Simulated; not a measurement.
A set of 12 reactions (substitution), with CCSD(T)/CBS values in kJ/mol:

```json
{"reaction": "`N=C(O)C=CF` + H–F → `N=C(O)F` + `C=CF`", "ΔE": "36.2"}
{"reaction": "`C=C[CH2][AlH][Cl]` + `OC[SeH]` → `C=C[Se]CO` + `[CH3][AlH][Cl]`", "ΔE": "-2.7"}
{"reaction": "`C#C[SiH2]F` + `[CH3][AlH][OH]` → `C#C[O][AlH][CH3]` + `F[SiH3]`", "ΔE": "124.7"}
{"reaction": "`N#CCC1CO1` + `SS` → `SSC1CO1` + `CC#N`", "ΔE": "-8.1"}
{"reaction": "`C[O][W]([NH2])(=[S])=[S]` + `F[SiH](S)S` → `CS[SiH](F)S` + `[NH2][W]([OH])(=[S])=[S]`", "ΔE": "-34.3"}
{"reaction": "`C[Si](C)(O)Cl` + `[SH][K]` → `C[S][K]` + `C[SiH](O)Cl`", "ΔE": "96.3"}
{"reaction": "`C[CH](C)[In]([NH2])[NH2]` + `[OH][InH2]` → `CC(C)[O][InH2]` + `[NH2][InH][NH2]`", "ΔE": "38.5"}
{"reaction": "`C[O][In]([F])[F]` + `[OH][In]([Cl])[Cl]` → `C[O][In]([Cl])[Cl]` + `[OH][In]([F])[F]`", "ΔE": "-2.5"}
{"reaction": "`CSC` + `CC(C)B(O)O` → `COB(O)C(C)C` + CH₃SH", "ΔE": "55.7"}
{"reaction": "`C[NH][Al]([F])[F]` + `NCN` → `CNCN` + `[NH2][Al]([F])[F]`", "ΔE": "-17.2"}
{"reaction": "`CB(S)CCl` + HCl → `ClCCl` + `CBS`", "ΔE": "81.9"}
{"reaction": "`C=C[SiH2]O[SiH2]F` + `OCO` → `C=COCO` + `F[SiH2]O[SiH3]`", "ΔE": "67.4"}
```

Program: an electronic-structure code. Geometries: PBE0-D4/def2-TZVP. ΔE: electronic, gas phase. CCSD(T)/CBS is the MP2 limit (def2-TZVPP, def2-QZVPP) plus CCSD(T) − MP2 in def2-TZVPP, frozen cores. This one scheme is used for every species. DFT in def2-TZVPP. def2 core potentials past Kr. For In, K, Se, W outer-core shells are correlated without core-valence functions, which leaves a few kJ/mol of doubt a bond. Scalar relativity is left out up to krypton. Each species was taken in one conformer, which may not be the lowest.

(1) Give the mean, mean absolute and largest difference (level minus CCSD(T)/CBS, kJ/mol) for: PBE0-D4, ωB97X-V, ωB97M-V, B2PLYP, PBE, r2SCAN, HF/def2-TZVPP, MP2/def2-TZVPP, CCSD/def2-TZVPP, CCSD(T)/def2-TZVPP, HF/def2-QZVPP, SCS-MP2/def2-QZVPP, HF/CBS(def2), MP2/CBS(def2). (Estimate.)

The largest T1 diagnostic in the set is 0.022, for `[NH2][W]([OH])(=[S])=[S]` (customary mark 0.02).

CCSD(T)/CBS is a level of theory with its own doubt, and the functionals carry their triple-zeta basis error, so these figures describe this set and don't rank the functionals.

## Answers

(1) The program gave:
```
             level  mean  mean absolute  largest
           PBE0-D4  -3.6            5.6    -21.3
           ωB97X-V  -5.3            6.8    -19.1
           ωB97M-V  -3.4            5.0    -17.2
            B2PLYP  -4.3            5.8    -13.9
               PBE  -6.1            8.0    -22.6
            r2SCAN  -4.3            6.9    -18.5
     HF/def2-TZVPP  -8.2           13.1    -36.4
    MP2/def2-TZVPP   1.0            2.1      5.6
   CCSD/def2-TZVPP  -1.6            3.9    -10.8
CCSD(T)/def2-TZVPP  -1.2            2.8     -6.4
     HF/def2-QZVPP  -8.2           13.1    -35.8
SCS-MP2/def2-QZVPP  -0.8            1.9     -4.5
      HF/CBS(def2)  -8.2           13.1    -35.7
     MP2/CBS(def2)   2.3            4.0     11.4
```

Wall-clock times of runs on species here (2 to 18 atoms): PBE0-D4/def2-TZVPP single point (48 runs), 0.15 to 16 s each on 2 to 8 threads, plus one NVIDIA H100 GPU for 5 of the runs; B97M-V/def2-TZVPP single point (42 runs), 0.45 to 39 s each on 2 to 8 threads, plus one NVIDIA H100 GPU for 4 of the runs; wB97M-V/def2-TZVPP single point (48 runs), 0.55 to 42 s each on 2 to 8 threads, plus one NVIDIA H100 GPU for 5 of the runs; MP2/def2-QZVPP single point (35 runs), 3.5 to 79 s each on 2 to 8 threads, plus one NVIDIA H100 GPU for 4 of the runs; PBE0-D4/def2-TZVP relaxation (48 runs), 0.65 s to 2.5 min each on 2 to 8 threads, plus one NVIDIA H100 GPU for 5 of the runs; PBE0-D4/def2-TZVP vibrational analysis (40 runs), 1.2 s to 8.1 min each on 2 to 8 threads, plus one NVIDIA H100 GPU for 2 of the runs. They ran on various AMD EPYC, Arm Neoverse and Intel Xeon processors (where recorded). Some hosts and some GPUs were shared, and the program was a development build.
